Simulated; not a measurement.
The numbers below are computed, except where a source is named.
All-electron atom: Au2+ in [Xe] 4f14 5d8 5f1 (not the ground configuration). Code: a radial shooting solver on a logarithmic mesh with Libxc functionals. Model: Dirac Kohn-Sham, Wu-Cohen GGA, spin-unpolarised, spherical densities, point nucleus; open shells are shared between the two j in proportion to 2j + 1.

Unscreened Slater integrals over Kohn-Sham orbitals (eV). Large and small components are both included.

integral,value
"F0(5f7/2,5f7/2)",4.5657
"F2(5f7/2,5f7/2)",2.3840
"F4(5f7/2,5f7/2)",1.5549
"F6(5f7/2,5f7/2)",1.1388
"F0(5f7/2,5f5/2)",4.5710
"F2(5f7/2,5f5/2)",2.3845
"F4(5f7/2,5f5/2)",1.5547
"G2(5f7/2,5f5/2)",2.3844
"G4(5f7/2,5f5/2)",1.5547
"G6(5f7/2,5f5/2)",1.1385
"F0(5f7/2,5d5/2)",5.9201
"F2(5f7/2,5d5/2)",1.0608
"F4(5f7/2,5d5/2)",0.43348
"G1(5f7/2,5d5/2)",0.59840
"G3(5f7/2,5d5/2)",0.34907
"G5(5f7/2,5d5/2)",0.24115
"F0(5f7/2,5d3/2)",5.9259
"F2(5f7/2,5d3/2)",1.0139
"G3(5f7/2,5d3/2)",0.32006
"G5(5f7/2,5d3/2)",0.22131
"F0(5f5/2,5f5/2)",4.5763
"F2(5f5/2,5f5/2)",2.3851
"F4(5f5/2,5f5/2)",1.5546
"F0(5f5/2,5d5/2)",5.9402
"F2(5f5/2,5d5/2)",1.0730
"F4(5f5/2,5d5/2)",0.44108
"G1(5f5/2,5d5/2)",0.61421
"G3(5f5/2,5d5/2)",0.35795
"G5(5f5/2,5d5/2)",0.24717
"F0(5f5/2,5d3/2)",5.9461
"F2(5f5/2,5d3/2)",1.0259
"G1(5f5/2,5d3/2)",0.56321
"G3(5f5/2,5d3/2)",0.32873
"F0(5d5/2,5d5/2)",16.876
"F2(5d5/2,5d5/2)",8.8102
"F4(5d5/2,5d5/2)",5.8547
"F0(5d5/2,5d3/2)",17.137
"F2(5d5/2,5d3/2)",8.9402
"G2(5d5/2,5d3/2)",8.9282
"G4(5d5/2,5d3/2)",5.9359
"F0(5d3/2,5d3/2)",17.413
"F2(5d3/2,5d3/2)",9.0922

Run time: the run behind this needed 0.23 s of wall time on one thread (processor not recorded).
